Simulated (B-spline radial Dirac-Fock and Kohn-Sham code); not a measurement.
**Form factor and incoherent scattering function of Pm¹⁸⁺**

System: promethium as Pm¹⁸⁺, [Kr] 4d7.

Input of the calculation (task.json; shells as n, l, electrons):

```json
{"items": [{
  "Z": 61,
  "q": 18,
  "cfg": [[1, 0, 2], [2, 0, 2], [2, 1, 6], [3, 0, 2], [3, 1, 6], [3, 2, 10], [4, 0, 2], [4, 1, 6], [4, 2, 7]],
  "A": 145,
  "rrms": 4.962,
  "do": ["scatter"],
  "s": [0.0, 0.06, 0.08, 0.1, 0.12, 0.15, 0.19, 0.24, 0.3, 0.38, 0.48, 0.6, 0.76, 0.95, 1.2, 1.51, 1.9, 2.39, 3.01, 3.78, 4.76, 5.99, 7.54],
  "pz": [0, 0.1, 0.13, 0.18, 0.24, 0.33, 0.44, 0.59, 0.8, 1.1, 1.4, 1.9, 2.6, 3.5, 4.7, 6.4, 8.6, 12.0, 16.0, 21.0, 28.0],
  "hv_scatter": [1000, 2000, 17479.3, 30000, 50000, 200000, 500000, 1000000]
}]}
```

Command: `python xray_run.py task.json out`

Calculated with a B-spline atomic structure program, using Dirac-Fock orbitals of the configuration average with a finite nucleus. f₀ is the Fourier transform of the spherical electron density, S the Waller-Hartree incoherent function, and s = sin θ/λ. The electron scattering factor follows from the Mott-Bethe formula f_e = 0.023934 Å⁻¹·(Z − f₀)/s².

```
s (Å⁻¹)      f₀       S  f_e (Å)
      0  43.000   0.000        –
   0.06  42.801   0.172  120.990
   0.08  42.648   0.304   68.630
    0.1  42.452   0.472   44.392
   0.12  42.216   0.675   31.221
   0.15  41.785   1.038   20.439
   0.19  41.081   1.625   13.206
   0.24  40.011   2.496    8.721
    0.3  38.493   3.690    5.985
   0.38  36.180   5.432    4.114
   0.48  33.044   7.676    2.904
    0.6  29.290  10.273    2.108
   0.76  24.856  13.443    1.498
   0.95  20.851  16.780    1.065
    1.2  17.378  20.481    0.725
   1.51  14.494  23.992    0.488
    1.9  11.472  27.233    0.328
   2.39   8.380  30.314    0.220
   3.01   6.083  33.211    0.145
   3.78   4.831  35.761    0.094
   4.76   3.862  37.956    0.060
   5.99   2.791  39.656    0.039
   7.54   1.883  40.812    0.025
```

f₀ starts at the number of electrons, 43, and has fallen to half at s ≈ 0.92 Å⁻¹. The sum of ⟨r²⟩ over the electrons is 7.514 bohr². For an ion f_e diverges as s goes to zero, because of the net charge.
